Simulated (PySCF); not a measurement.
A series of related molecules.

All values: CAM-B3LYP/def2-SVPD (PySCF) at GFN2-xTB geometries, gas phase, one conformer each. Core orbitals are frozen in the response; Δα² is half the sum of the squared differences of the principal polarisabilities.

Question: Rank by HOMO energy, lowest first.
A. `CN1CCCC1` (C5H11N)
B. `CCCl` (C2H5Cl)
C. `CS(=O)(=O)C(F)(F)F` (C2H3F3O2S)
D. `COC(F)(F)F` (C2H3F3O)
E. `C/C=N\C` (C3H7N)
F. `Cc1ccncc1` (C6H7N)

Answer: D (-11.28 eV), C (-10.76 eV), B (-9.83 eV), F (-8.72 eV), E (-8.21 eV), A (-7.54 eV).

Question: Rank by HOMO–LUMO gap, lowest first.
A. `CCF` (C2H5F)
B. `CCCl` (C2H5Cl)
C. `CN1CCCC1` (C5H11N)
D. `COC(F)F` (C2H4F2O)
E. `CC1=CC=NC=C1` (C6H7N)
F. `CC(Cl)Cl` (C2H4Cl2)

Answer: C (9.00 eV), E (9.16 eV), F (10.97 eV), B (11.12 eV), D (11.82 eV), A (12.37 eV).

All values together:

| SMILES | formula | μ (D) | HOMO (eV) | LUMO (eV) | α (Å³) | Δα (Å³) | electrons | α per electron (Å³) |
| --- | --- | --- | --- | --- | --- | --- | --- | --- |
| CN1CCCC1 | C5H11N | 0.60 | -7.54 | 1.45 | 9.95 | 1.74 | 48 | 0.207 |
| CCF | C2H5F | 1.97 | -10.96 | 1.41 | 4.19 | 0.43 | 26 | 0.161 |
| CC1CC1 | C4H8 | 0.13 | -9.34 | 1.62 | 6.96 | 1.10 | 32 | 0.218 |
| COC(F)F | C2H4F2O | 3.14 | -10.61 | 1.21 | 4.97 | 1.06 | 42 | 0.118 |
| CC(Cl)Cl | C2H4Cl2 | 2.15 | -10.07 | 0.90 | 8.02 | 2.23 | 50 | 0.160 |
| C/C=N\C | C3H7N | 1.97 | -8.21 | 1.34 | 6.87 | 3.09 | 32 | 0.215 |
| CS(=O)(=O)C(F)(F)F | C2H3F3O2S | 3.99 | -10.76 | 0.73 | 8.13 | 0.78 | 74 | 0.110 |
| CSC(F)(F)F | C2H3F3S | 2.35 | -8.97 | 0.68 | 7.24 | 1.76 | 58 | 0.125 |
| Cc1ccncc1 | C6H7N | 2.77 | -8.72 | 0.44 | 10.88 | 5.85 | 50 | 0.218 |
| COC(F)(F)F | C2H3F3O | 2.77 | -11.28 | 1.17 | 4.96 | 1.01 | 50 | 0.099 |
| CCCl | C2H5Cl | 2.17 | -9.83 | 1.29 | 6.07 | 1.77 | 34 | 0.178 |

Conformers: `[CH3:1][N:2]1[CH2:3][CH2:4][CH2:5][CH2:6]1` with C1–N2–C3–C4 -166°, N2–C3–C4–C5 20°, C3–C4–C5–C6 6°, C4–C5–C6–N2 -30°; `[CH3:1][O:2][CH:3]([F:4])[F:5]` with C1–O2–C3–F4 72°.

Q: How closely does the mean polarisability follow the number of electrons in this set?

A: The correlation coefficient is 0.45; α per electron runs from 0.099 to 0.218 Å³.

Time and hardware: 11 timed runs behind this (TDDFT CAM-B3LYP/def2-SVPD; inputs of 8 to 17 atoms) took 5.3 to 58 s of wall time each (median 12 s), on one thread (processor not recorded).
